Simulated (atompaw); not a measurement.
**How hard is this Re PAW (atompaw) potential?**

- Element: rhenium
- Generator: atompaw 4.2.0.5
- Type: PAW
- Functional: PBEsol
- Relativity: scalar-relativistic
- Frozen core: [Kr] 4d10 4f14
- Valence charge: 15
- Reference configuration: 5s2 5p6 5d5 6s2 6p0
- Partial waves: 5s (bound); 6s (bound); 5p (bound); 6p (bound, empty); 5d (bound); 5d channel at 0.05 Ry; 5f channel at -0.2 Ry
- Local potential: bessel scheme, radius 1.80 bohr
- Core correction: smooth core density matched at 1.40 bohr
- Augmentation charge: besselshape compensation charge, radius 2.45 bohr; PAW radius 2.60 bohr; waves and projectors: bloechl

The pseudo-atom Hamiltonian at the reference potential is diagonalised in spherical Bessel functions j_l(qr) that vanish at 20 bohr, with q² up to the cutoff. All-electron valence levels (Ry): 5s -6.2689, 6s -0.4396, 5p -3.4568, 6p -0.0945, 5d -0.3968.

How do the lowest levels (Ry) of each channel move with the cutoff, and are there ghosts?

| cutoff (Ry) | s #1 | s #2 | s #3 | p #1 | p #2 | d #1 | f #1 | f #2 | Σ f·Δε (mRy) |
| --- | --- | --- | --- | --- | --- | --- | --- | --- | --- |
| 8 | -6.0063 | -0.3762 | 0.0111 | -3.0820 | -0.0488 | -0.2749 | 0.1118 | 0.2348 | 3510.4 |
| 12 | -6.2113 | -0.4253 | 0.0071 | -3.3412 | -0.0712 | -0.3701 | 0.1118 | 0.2348 | 971.0 |
| 18 | -6.2638 | -0.4389 | 0.0060 | -3.4411 | -0.0896 | -0.3948 | 0.1118 | 0.2348 | 115.9 |
| 25 | -6.2683 | -0.4396 | 0.0060 | -3.4556 | -0.0941 | -0.3967 | 0.1118 | 0.2348 | 8.9 |
| 35 | -6.2689 | -0.4396 | 0.0060 | -3.4567 | -0.0945 | -0.3968 | 0.1118 | 0.2348 | 0.3 |
| 45 | -6.2689 | -0.4396 | 0.0060 | -3.4568 | -0.0945 | -0.3968 | 0.1118 | 0.2348 | 0.1 |
| 400 | -6.2689 | -0.4396 | 0.0060 | -3.4568 | -0.0945 | -0.3968 | 0.1118 | 0.2348 | 0.0 |

Result: no extra level below or beside the all-electron valence levels (s, p, d, f tested); 10 mRy is reached at 25 Ry and 1 mRy at 35 Ry.

Run time: the atompaw run behind this needed 9 s of wall time on one thread (processor not recorded).
